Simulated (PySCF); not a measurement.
**NMR parameters of InEt2(CCH)**

InEt2(CCH), C6H11In, point group C1.

Cartesian coordinates in Å; atom numbers follow the order of the lines, from 1:
```xyz
18

In    0.1684    0.1992   -0.0611
C     2.2002   -0.1289    0.6305
C     2.3677   -1.4112    1.4368
H     2.5378    0.7554    1.1938
H     2.8193   -0.1600   -0.2835
H     3.4237   -1.5946    1.7005
H     1.8035   -1.3806    2.3828
H     2.0100   -2.2932    0.8821
C    -0.9818    1.9942   -0.4700
C    -2.3416    1.7277   -1.1016
H    -0.3614    2.6488   -1.1046
H    -1.0843    2.5242    0.4930
H    -2.9079    2.6608   -1.2658
H    -2.2506    1.2279   -2.0789
H    -2.9661    1.0727   -0.4742
C    -0.9030   -1.6152   -0.4074
C    -1.5236   -2.6491   -0.6088
H    -2.0666   -3.5611   -0.7859
```

GIAO calculations in PySCF 2.14 on the PBE0-D3(BJ)/def2-SVP structure: isolated species, scalar relativity only through the core potential, equivalent atoms averaged; basis pcSseg-1 (def2-TZVP on In).

Question: Give the isotropic shieldings (ppm) with KT2, PBE0.

Answer: 
| atoms | environment | KT2 | PBE0 |
| --- | --- | --- | --- |
| C17 | carbon bonded to C, H | 85.6 | 76.9 |
| C16 | carbon bonded to C, In | 92.3 | 84.8 |
| C2/C9 | carbon bonded to C, In, 2 H | 164.6 | 171.6 |
| C3/C10 | carbon bonded to C, 3 H | 168.8 | 171.3 |
| H18 | hydrogen on a carbon bonded to C | 28.47 | 28.92 |
| H6/H7/H8/H13/H14/H15 | hydrogen on a carbon bonded to C | 29.69 | 29.84 |
| H4/H5/H11/H12 | hydrogen on a carbon bonded to C, In | 30.16 | 30.50 |
| HOMO–LUMO gap (eV) | – | 3.57 | 5.47 |

Question: And the chemical shifts, against references computed in the same way?

Answer: 
| atoms | nucleus, reference | KT2 | PBE0 |
| --- | --- | --- | --- |
| C17 | 13C, TMS | 97.6 | 107.5 |
| C16 | 13C, TMS | 90.9 | 99.7 |
| C2/C9 | 13C, TMS | 18.6 | 12.8 |
| C3/C10 | 13C, TMS | 14.4 | 13.1 |
| H18 | 1H, TMS | 2.71 | 2.35 |
| H6/H7/H8/H13/H14/H15 | 1H, TMS | 1.49 | 1.42 |
| H4/H5/H11/H12 | 1H, TMS | 1.02 | 0.77 |

Question: Which part of the shielding of C17 depends on the functional?

Answer: Diamagnetic: KT2 262, PBE0 264 ppm; paramagnetic: KT2 -177, PBE0 -187 ppm. The diamagnetic part, set mainly by inner electrons, hardly moves; the paramagnetic part goes with low-lying magnetically allowed excitations and carries the spread.

In is described by an effective core potential, so it has no shielding of its own here; spin–orbit effects on the atoms bonded to it, which can be large, are absent, and the values of these neighbours are rough.

Wall time of the runs with 18 atoms in the input: PBE0/pcSseg-1 In:def2-TZVP NMR shielding, 2.5 min; KT2/pcSseg-1 In:def2-TZVP NMR shielding, 2.6 min. They ran on one thread of AMD EPYC. This isn't a like-for-like benchmark. The hosts were shared, so the times are rough.
